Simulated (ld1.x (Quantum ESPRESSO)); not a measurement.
# Reading a pseudo-wave (Am)

Columns: radius, all-electron u(r) and pseudo u(r) of the 5f shell (level -2.53 eV) of americium in the configuration [Xe] 4f14 5d10 6s2 5f7 6p6 6d0 7s2 7p0; Wu–Cohen, scalar-relativistic, TM scheme, ld1.x (Quantum ESPRESSO) 7.5.

```
r (bohr)  all-electron   pseudo
   0.158        0.3804  -0.0088
   0.315        0.3122  -0.1100
   0.473       -0.2209  -0.3764
   0.630       -0.6460  -0.6902
   0.788       -0.8605  -0.8860
   0.945       -0.9188  -0.9315
   1.102       -0.8922  -0.8944
   1.260       -0.8256  -0.8256
   1.418       -0.7448  -0.7448
   1.575       -0.6632  -0.6632
   1.732       -0.5864  -0.5864
   1.890       -0.5164  -0.5164
   2.047       -0.4547  -0.4547
   2.205       -0.4002  -0.4002
   2.362       -0.3530  -0.3530
   2.520       -0.3118  -0.3118
   2.678       -0.2761  -0.2761
   2.835       -0.2453  -0.2453
   2.992       -0.2186  -0.2186
   3.150       -0.1953  -0.1953
   3.308       -0.1750  -0.1750
   3.465       -0.1573  -0.1573
   3.622       -0.1418  -0.1418
   3.780       -0.1280  -0.1280
   3.938       -0.1158  -0.1158
   4.095       -0.1050  -0.1050
```

Q: How many radial nodes do the two functions have?

A: The all-electron 5f function has n − l − 1 = 1; the pseudo-wave has 0, since the states of the same l below it are removed with the core.

Q: At about which radius was the pseudo-wave matched?

A: 1.35 bohr, where the columns begin to agree (steps of 0.16 bohr).

Q: Where does each function peak?

A: Outermost all-electron maximum near 0.94 bohr, pseudo maximum near 0.94 bohr (to the table’s step).

Q: Is the pseudo-wave norm-conserving?

A: Yes: the TM scheme keeps the norm inside the radius equal to the all-electron one, which fixes the energy derivative of the logarithmic derivative at the level.

The run behind this took 2.7 s of wall time on one thread (processor not recorded).
